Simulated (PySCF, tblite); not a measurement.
Isomers of C4H10N2SSi, one GFN2-xTB conformer each. Single-point energies are computed at PBE0/pcSseg-1 (PySCF, gas phase, no added dispersion term), electronic only.

| SMILES | GFN2-xTB relative energy (kJ/mol) |
| --- | --- |
| [H]/N=C(\C=N\[H])CCS[SiH3] | 147.4 |
| [H]/N=C(/CCS[SiH3])N=C | 104.5 |
| C[C@@H](CC#N)N[SiH2]S | 0.0 |

Conformers: `[H]/[N:1]=[CH:2]/[C:3](=[N:4]\[H])[CH2:5][CH2:6][S:7][SiH3:8]` with N1–C2–C3–N4 174°, C2–C3–C5–C6 -178°, C3–C5–C6–S7 73°, C5–C6–S7–Si8 -90°; `[H]/[N:4]=[C:3](\[N:2]=[CH2:1])[CH2:5][CH2:6][S:7][SiH3:8]` with C1–N2–C3–N4 87°, N2–C3–C5–C6 -176°, C3–C5–C6–S7 76°, C5–C6–S7–Si8 -88°; `[CH3:1][C@@H:2]([CH2:3][C:4]#[N:5])[NH:6][SiH2:7][SH:8]` with C1–C2–C3–C4 -65°, C1–C2–N6–Si7 92°, C2–N6–Si7–S8 179°, N6–Si7–S8–H -55°.

Question: What does PBE0/pcSseg-1 give for the same structures?

Answer: 
```json
{"SMILES": "C[C@@H](CC#N)N[SiH2]S", "PBE0/pcSseg-1 E (Eh)": "-955.02453", "PBE0/pcSseg-1 (kJ/mol)": "0.0", "GFN2-xTB (kJ/mol)": "0.0", "point group": "C1"}
{"SMILES": "[H]/N=C(\\C=N\\[H])CCS[SiH3]", "PBE0/pcSseg-1 E (Eh)": "-954.97108", "PBE0/pcSseg-1 (kJ/mol)": "140.3", "GFN2-xTB (kJ/mol)": "147.4", "point group": "C1"}
{"SMILES": "[H]/N=C(/CCS[SiH3])N=C", "PBE0/pcSseg-1 E (Eh)": "-954.96560", "PBE0/pcSseg-1 (kJ/mol)": "154.7", "GFN2-xTB (kJ/mol)": "104.5", "point group": "C1"}
```

Both levels put the same isomer lowest; measured from each level's own lowest isomer, the values differ by up to 50.2 kJ/mol ([H]/N=C(/CCS[SiH3])N=C: 104.5 against 154.7). As drawn, the lowest has a C≡N group and an S–H bond, which the highest lacks; the highest has a C=N bond, which the lowest lacks.

Question: Which frontier levels, dipoles and rotational constants go with these structures?

Answer: 
```csv
SMILES,"HOMO (eV, PBE0/pcSseg-1)",LUMO (eV),dipole (D),"A, B, C (MHz)"
C[C@@H](CC#N)N[SiH2]S,-7.54,0.03,2.13,"4150, 505.7, 484.9"
[H]/N=C(\C=N\[H])CCS[SiH3],-6.46,-2.04,4.80,"2633, 838.6, 699.0"
[H]/N=C(/CCS[SiH3])N=C,-6.38,-1.31,5.84,"2717, 836.4, 690.3"
```

Question: What happens when harmonic zero-point energies from GFN2-xTB frequencies are added?

Answer: 
```tsv
SMILES	ZPE (kJ/mol)	electronic (kJ/mol)	with ZPE (kJ/mol)
C[C@@H](CC#N)N[SiH2]S	349.5	0.0	0.0
[H]/N=C(\C=N\[H])CCS[SiH3]	349.4	140.3	140.2
[H]/N=C(/CCS[SiH3])N=C	348.0	154.7	153.2
```

The zero-point energies span 1.5 kJ/mol. The order is unchanged.

Wall times with 18 atoms in the input: PBE0/pcSseg-1 NMR shielding in PySCF (3 runs), 34 to 66 s each. They ran on one thread of Arm Neoverse N1 or Intel Xeon Platinum 8488C. The hosts were shared, so the times are rough.
